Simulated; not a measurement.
System: H$_{3}$B$_{2}$O, net charge -1, singlet state. 
Geometry from a B3LYP-D3(BJ)/def2-TZVP optimisation:
```xyz
6

O     -0.0752    -0.0530    -0.0081
B     -1.1903    -0.8293    -0.0777
H     -1.6404    -0.9247     1.0740
B      1.0276     0.6898    -0.0743
H      0.9423     1.8780    -0.2828
H      2.1132     0.1678     0.0332
```
Charge -1, spin multiplicity 1.

Basis-set convergence of Hartree-Fock and CCSD(T) correlation energies (hartree) with the program. Cores are frozen in MP2, double hybrids, RPA and coupled cluster. Open shells: UHF or UKS. Spin-orbit coupling is left out. Non-relativistic. This anion needs diffuse functions, which these sets lack.

In the largest basis the Hartree-Fock reference is not the lowest determinant (it is unstable), so HF and MP2 rows are strained. The T1 diagnostic of CCSD in the largest basis is 0.035, which is high, so the coupled-cluster rows are less sure than usual.

| basis | functions | E(HF) | E(corr, CCSD(T)) |
|---|---|---|---|
| cc-pVDZ | - | -125.92812 | -0.41595 |
| cc-pVTZ | 132 | -125.97869 | -0.50437 |
| cc-pVQZ | 255 | ___ | ___ |

Problem. Fill in the missing entries.

Solution. 
- cc-pVQZ, E(HF): -125.99099
- cc-pVQZ, E(corr, CCSD(T)): -0.53288
